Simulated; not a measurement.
Reaction (substitution at a C–Si bond): `C[Si](C)(F)[SeH]` + `O[SiH2][GeH3]` → `CO[SiH2][GeH3]` + `C[SiH](F)[SeH]`

Program: an electronic-structure code. Geometries: PBE0-D4/def2-TZVP. ΔE: electronic, gas phase. CCSD(T)/CBS is the MP2 limit (def2-TZVPP, def2-QZVPP) plus CCSD(T) − MP2 in def2-TZVPP, frozen cores. DFT in def2-TZVPP. B3LYP here is the variant with VWN-RPA as its local correlation; programs differ in this. For Ge, Se outer-core shells are correlated without core-valence functions, which leaves a few kJ/mol of doubt a bond. Scalar relativity is left out up to krypton. Each species was taken in one conformer, which may not be the lowest.

`C[Si](C)(F)[SeH]`:

```xyz
12

C    -0.382   -1.420    0.722
Si    0.474    0.178    0.334
C    -0.664    1.434   -0.418
F     1.066    0.780    1.698
Se    2.344   -0.146   -0.943
H    -0.747   -1.893   -0.193
H    -1.237   -1.248    1.382
H     0.304   -2.114    1.211
H    -1.520    1.618    0.238
H    -0.140    2.378   -0.583
H    -1.042    1.083   -1.381
H     1.543   -0.650   -2.067
```

`O[SiH2][GeH3]`:

Cartesian coordinates in Å:
```
O -0.097 -1.487 1.261
Si -0.568 -0.729 -0.130
Ge 0.669 1.294 -0.258
H -0.505 -2.328 1.469
H -0.300 -1.579 -1.326
H -2.032 -0.443 -0.121
H 0.278 2.056 -1.537
H 2.180 1.017 -0.307
H 0.376 2.199 0.950
```

`CO[SiH2][GeH3]`:

```xyz
12

C     0.662    0.794    1.711
O     1.332    0.499    0.508
Si    0.822   -0.669   -0.534
Ge   -1.345   -0.211   -1.427
H     1.228    1.564    2.237
H    -0.350    1.173    1.526
H     0.589   -0.088    2.358
H     1.830   -0.714   -1.621
H     0.773   -1.994    0.153
H    -2.416   -0.155   -0.322
H    -1.749   -1.326   -2.409
H    -1.376    1.128   -2.182
```

`C[SiH](F)[SeH]`:

```xyz
9

C    -1.166    0.067    0.104
Si    0.625    0.539    0.091
F     1.118    0.617    1.613
Se    1.901   -0.910   -1.097
H    -1.564    0.056   -0.912
H    -1.302   -0.927    0.538
H    -1.740    0.781    0.699
H     0.886    1.862   -0.523
H     1.242   -2.086   -0.513
```

(1) Is it downhill or uphill in electronic energy at CCSD(T)/CBS, and by how much? (An estimate is asked.)

(2) What do these levels give: LDA (SPW92), B3LYP-D4, PBE-QIDH, revPBE, BHLYP, CAM-B3LYP, RPA@PBE/def2-TZVPP, CCSD(T)/def2-SVP, SCS-MP2/def2-TZVPP, HF/def2-QZVPP, HF/CBS(def2), CCSD/CBS(def2)? (Best estimate.)

(3) What do rigid-rotor, harmonic-oscillator terms from PBE0-D4/def2-TZVP frequencies (298.15 K, 1 bar) make of the CCSD(T)/CBS value? (An estimate is asked.)

Largest T1 diagnostic among the species: 0.012.

Answers

(1) The calculation gave: Uphill: ΔE = +103.5 kJ/mol.

(2) The program gave: LDA (SPW92) 99.1, B3LYP-D4 95.5, PBE-QIDH 104.3, revPBE 96.0, BHLYP 94.7, CAM-B3LYP 94.7, RPA@PBE/def2-TZVPP 91.1, CCSD(T)/def2-SVP 80.6, SCS-MP2/def2-TZVPP 99.2, HF/def2-QZVPP 88.2, HF/CBS(def2) 88.1, CCSD/CBS(def2) 103.0 kJ/mol.

(3) The program gave: ΔZPE = +1.2 kJ/mol, ΔH = +103.3 kJ/mol, ΔS = -2 J/(mol·K), ΔG = +103.8 kJ/mol.

In def2-TZVPP, CCSD(T) changes the Hartree–Fock value by +11.5 kJ/mol (the triples alone add +0.5 kJ/mol) and MP2 changes it by +18.5 kJ/mol. At CCSD(T), def2-SVP lies −22.9 kJ/mol from the extrapolated value and def2-TZVPP −3.2 kJ/mol.

Wall-clock times of runs on species here (9 to 12 atoms): PBE0-D4/def2-TZVPP single point (4 runs), 3.3 to 7 s each on 2 to 4 threads, plus one NVIDIA H100 GPU for one of the runs; B3LYP-D4/def2-TZVPP single point (4 runs), 3.8 to 11 s each on 2 to 4 threads, plus one NVIDIA H100 GPU for one of the runs; CCSD(T)/def2-SVP single point (4 runs), 2.6 to 8.5 s each on 2 to 4 threads, plus one NVIDIA H100 GPU for one of the runs; PBE0-D4/def2-TZVP relaxation (4 runs), 9 to 44 s each on 2 to 4 threads, plus one NVIDIA H100 GPU for one of the runs; CCSD(T)/def2-TZVPP single point (4 runs), 5.5 s to 3.8 min each on 2 to 4 threads, plus one NVIDIA H100 GPU for one of the runs; PBE0-D4/def2-TZVP vibrational analysis (4 runs), 1.9 to 3.3 min each on 2 to 4 threads, plus one NVIDIA H100 GPU for one of the runs. They ran on various AMD EPYC and Arm Neoverse processors (where recorded). Some hosts and some GPUs were shared with other jobs. The program was a development build.
